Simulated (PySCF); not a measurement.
# SMILES O=C[C@H]1CCC[Si@H]1F, C5H9FOSi

Molfile (atoms numbered from 1):
```
C5H9FOSi
     RDKit          3D

 17 17  0  0  0  0  0  0  0  0999 V2000
    3.3224   -0.2066   -0.2334 O   0  0  0  0  0  0  0  0  0  0  0  0
    2.2783   -0.0601    0.3464 C   0  0  0  0  0  0  0  0  0  0  0  0
    0.9507   -0.4566   -0.1681 C   0  0  1  0  0  0  0  0  0  0  0  0
   -0.0774   -0.8224    0.9065 C   0  0  0  0  0  0  0  0  0  0  0  0
   -1.4749   -0.6908    0.3023 C   0  0  0  0  0  0  0  0  0  0  0  0
   -1.5803    0.6871   -0.3641 C   0  0  0  0  0  0  0  0  0  0  0  0
    0.1382    1.0157   -1.1067 Si  0  0  1  0  0  4  0  0  0  0  0  0
    0.7012    2.4305   -0.5653 F   0  0  0  0  0  0  0  0  0  0  0  0
    2.2434    0.4419    1.3349 H   0  0  0  0  0  0  0  0  0  0  0  0
    1.0784   -1.2796   -0.8746 H   0  0  0  0  0  0  0  0  0  0  0  0
    0.0192   -0.1300    1.7468 H   0  0  0  0  0  0  0  0  0  0  0  0
    0.0932   -1.8329    1.2819 H   0  0  0  0  0  0  0  0  0  0  0  0
   -1.6136   -1.4701   -0.4497 H   0  0  0  0  0  0  0  0  0  0  0  0
   -2.2426   -0.8219    1.0658 H   0  0  0  0  0  0  0  0  0  0  0  0
   -1.8042    1.4454    0.3886 H   0  0  0  0  0  0  0  0  0  0  0  0
   -2.3959    0.7078   -1.0830 H   0  0  0  0  0  0  0  0  0  0  0  0
    0.3570    1.0544   -2.5383 H   0  0  0  0  0  0  0  0  0  0  0  0
  1  2  2  0
  2  3  1  0
  3  4  1  0
  4  5  1  0
  5  6  1  0
  6  7  1  0
  7  8  1  0
  7  3  1  0
  2  9  1  0
  3 10  1  6
  4 11  1  0
  4 12  1  0
  5 13  1  0
  5 14  1  0
  6 15  1  0
  6 16  1  0
  7 17  1  6
M  END
```

Method used: TDDFT CAM-B3LYP/def2-SVPD circular dichroism and optical rotation, one conformer, gas phase (PySCF). Geometry: GFN2-xTB.

The molecule is flexible and this is one conformer; a measurement averages over conformers. States above about 8.8 eV (minus the energy of the highest occupied orbital) lie near or above the ionisation threshold and depend on the basis.

Stereocentres: C3 R, Si7 R.

(1) What is the specific rotation at 633, 589.3, 546, 436, 405, 365, 355 nm?

(2) And for the mirror image at 589.3 nm?

(3) What is the molar rotation [Φ] = [α]·M/100 of the geometry above at 589.3 nm?

Results:

(1) [α] in deg dm⁻¹ (g/mL)⁻¹:
| λ (nm) | origin-invariant length gauge | modified velocity gauge | length gauge (centre of mass) | isotropic polarisability (au) |
| --- | --- | --- | --- | --- |
| 633 | -406.3 | -405.1 | -404.0 | 84.2 |
| 589.3 | -488.3 | -486.5 | -485.6 | 84.5 |
| 546 | -599.5 | -596.7 | -596.2 | 84.8 |
| 436 | -1197.0 | -1186.2 | -1191.6 | 86.4 |
| 405 | -1574.7 | -1557.2 | -1568.2 | 87.1 |
| 365 | -2509.5 | -2472.0 | -2501.0 | 88.3 |
| 355 | -2914.6 | -2867.4 | -2905.5 | 88.7 |

(2) +488.3 deg dm⁻¹ (g/mL)⁻¹ (origin-invariant length gauge): the same size and the opposite sign.

(3) With M = 132.21 g/mol, -645.6 deg cm² dmol⁻¹ (origin-invariant length gauge).

The first excitation lies at 4.32 eV (287 nm) with R = -20.4 × 10⁻⁴⁰ esu² cm² (velocity form).

Cost: the PySCF run behind this (17 atoms in its input) took 2.7 min on one thread of Arm Neoverse V1, with a peak memory of 1.1 GiB. The host was shared with other jobs.
